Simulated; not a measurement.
Species: No. Configuration: [Rn] 5f13 7s2 7p1 (not the ground configuration).

Method: scalar-relativistic Kohn-Sham, r2SCAN, spin-polarised, spherical densities, finite nucleus; open shells are filled with parallel spins first (spin-orbit coupling, left out, can overturn this in heavy ions); meta-GGA in the generalised Kohn-Sham scheme; Fermi nuclear charge, rms radius 5.9 fm (estimated from 0.836 A^(1/3) + 0.57 fm); computed with a radial shooting solver on a logarithmic mesh with Libxc functionals.

Energy parts (hartree):
part                       energy
total                 -36545.7869
kinetic                45166.7751
electron-nucleus      -94520.6255
Hartree                13379.2267
exchange-correlation    -571.1633

Orbitals (lengths in bohr, moments of r in powers of bohr; <r^-3> diverges for s and p1/2):
[
 {"orbital": "1s up", "occ.": "1", "eigenvalue (hartree)": "-5516.225", "<r^-3>": "-"},
 {"orbital": "1s down", "occ.": "1", "eigenvalue (hartree)": "-5516.225", "<r^-3>": "-"},
 {"orbital": "2s up", "occ.": "1", "eigenvalue (hartree)": "-1076.463", "<r^-3>": "-"},
 {"orbital": "2s down", "occ.": "1", "eigenvalue (hartree)": "-1076.463", "<r^-3>": "-"},
 {"orbital": "2p up", "occ.": "3", "eigenvalue (hartree)": "-856.8439", "<r^-3>": "74760"},
 {"orbital": "2p down", "occ.": "3", "eigenvalue (hartree)": "-856.8437", "<r^-3>": "74760"},
 {"orbital": "3s up", "occ.": "1", "eigenvalue (hartree)": "-281.2089", "<r^-3>": "-"},
 {"orbital": "3s down", "occ.": "1", "eigenvalue (hartree)": "-281.2003", "<r^-3>": "-"},
 {"orbital": "3p up", "occ.": "3", "eigenvalue (hartree)": "-221.4767", "<r^-3>": "18940"},
 {"orbital": "3p down", "occ.": "3", "eigenvalue (hartree)": "-221.4674", "<r^-3>": "18940"},
 {"orbital": "3d up", "occ.": "5", "eigenvalue (hartree)": "-177.6415", "<r^-3>": "1884"},
 {"orbital": "3d down", "occ.": "5", "eigenvalue (hartree)": "-177.6343", "<r^-3>": "1884"},
 {"orbital": "4s up", "occ.": "1", "eigenvalue (hartree)": "-76.23055", "<r^-3>": "-"},
 {"orbital": "4s down", "occ.": "1", "eigenvalue (hartree)": "-76.22662", "<r^-3>": "-"},
 {"orbital": "4p up", "occ.": "3", "eigenvalue (hartree)": "-56.76025", "<r^-3>": "5260"},
 {"orbital": "4p down", "occ.": "3", "eigenvalue (hartree)": "-56.75801", "<r^-3>": "5259"},
 {"orbital": "4d up", "occ.": "5", "eigenvalue (hartree)": "-39.96911", "<r^-3>": "487.1"},
 {"orbital": "4d down", "occ.": "5", "eigenvalue (hartree)": "-39.96608", "<r^-3>": "487.0"},
 {"orbital": "4f up", "occ.": "7", "eigenvalue (hartree)": "-23.23695", "<r^-3>": "112.6"},
 {"orbital": "4f down", "occ.": "7", "eigenvalue (hartree)": "-23.22996", "<r^-3>": "112.6"},
 {"orbital": "5s up", "occ.": "1", "eigenvalue (hartree)": "-17.89770", "<r^-3>": "-"},
 {"orbital": "5s down", "occ.": "1", "eigenvalue (hartree)": "-17.87565", "<r^-3>": "-"},
 {"orbital": "5p up", "occ.": "3", "eigenvalue (hartree)": "-11.66077", "<r^-3>": "1360"},
 {"orbital": "5p down", "occ.": "3", "eigenvalue (hartree)": "-11.63095", "<r^-3>": "1363"},
 {"orbital": "5d up", "occ.": "5", "eigenvalue (hartree)": "-5.84322", "<r^-3>": "107.2"},
 {"orbital": "5d down", "occ.": "5", "eigenvalue (hartree)": "-5.80895", "<r^-3>": "107.4"},
 {"orbital": "5f up", "occ.": "7", "eigenvalue (hartree)": "-0.53189", "<r^-3>": "13.89"},
 {"orbital": "5f down", "occ.": "6", "eigenvalue (hartree)": "-0.50059", "<r^-3>": "13.82"},
 {"orbital": "6s up", "occ.": "1", "eigenvalue (hartree)": "-2.68096", "<r^-3>": "-"},
 {"orbital": "6s down", "occ.": "1", "eigenvalue (hartree)": "-2.65569", "<r^-3>": "-"},
 {"orbital": "6p up", "occ.": "3", "eigenvalue (hartree)": "-1.21366", "<r^-3>": "209.5"},
 {"orbital": "6p down", "occ.": "3", "eigenvalue (hartree)": "-1.19896", "<r^-3>": "206.7"},
 {"orbital": "7s up", "occ.": "1", "eigenvalue (hartree)": "-0.24558", "<r^-3>": "-"},
 {"orbital": "7s down", "occ.": "1", "eigenvalue (hartree)": "-0.23016", "<r^-3>": "-"},
 {"orbital": "7p up", "occ.": "1", "eigenvalue (hartree)": "-0.08161", "<r^-3>": "12.42"},
 {"orbital": "7p down", "occ.": "0", "eigenvalue (hartree)": "-0.03881", "<r^-3>": "17.28"}
]

The highest occupied level is 7p up at -2.221 eV. Spin moment in Bohr magnetons: 2. Summed over all electrons, <r^2> = 103.7 bohr^2, which gives a Langevin (diamagnetic) susceptibility term of -82.1 x 10^-6 cm^3/mol. The electron density at the nucleus is 1.636e+07 e/bohr^3 (large components only).

Run on one thread of a shared host, so times are rough (Intel(R) Xeon(R) Platinum 8259CL CPU @ 2.50GHz): 0.52 s of CPU time, 0.52 s wall, 13 iterations on 2440 mesh points.
